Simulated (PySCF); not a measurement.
Cl₃Sn (SMILES [Cl][Sn]([Cl])[Cl]), doublet, geometry from GFN2-xTB (such geometries of metal compounds can be far from the true shape) (the spin is typed, not shown lowest) (core potentials on Sn).

PySCF was given this input:
```python
from pyscf import gto, scf, dft

mol = gto.M(
    atom='''
Sn    0.080119    0.389525    0.243949
Cl    2.109205   -0.594521   -0.618155
Cl   -0.994678   -1.322626    1.563840
Cl   -1.350171    0.771484   -1.663180
''',
    basis='def2-svp',
    ecp={'Sn': 'def2-svp'},
    charge=0,
    spin=1,
    verbose=4,
)

mf = dft.UKS(mol)
mf.xc = 'wb97x_v'
mf.grids.atom_grid = (99, 590)
mf.grids.prune = None
mf.kernel()
```

Give the <S^2> at the level WB97X-V/def2-SVP in PySCF.

0.759

Predict the dipole moment from WB97X-V/def2-SVP.

2.73 D

Give the HOMO energy at the level WB97X-V/def2-SVP.

-10.05 eV

Estimate the nuclear repulsion energy that WB97X-V/def2-SVP returns for this input.

364.6835 Eh

Predict the total energy from WB97X-V/def2-SVP.

-1594.3421 Eh

These values belong to the state on which the SCF converged, which isn't shown to be the lowest.

Roughly what does it cost on one core?

roughly 2.7 core-minutes.
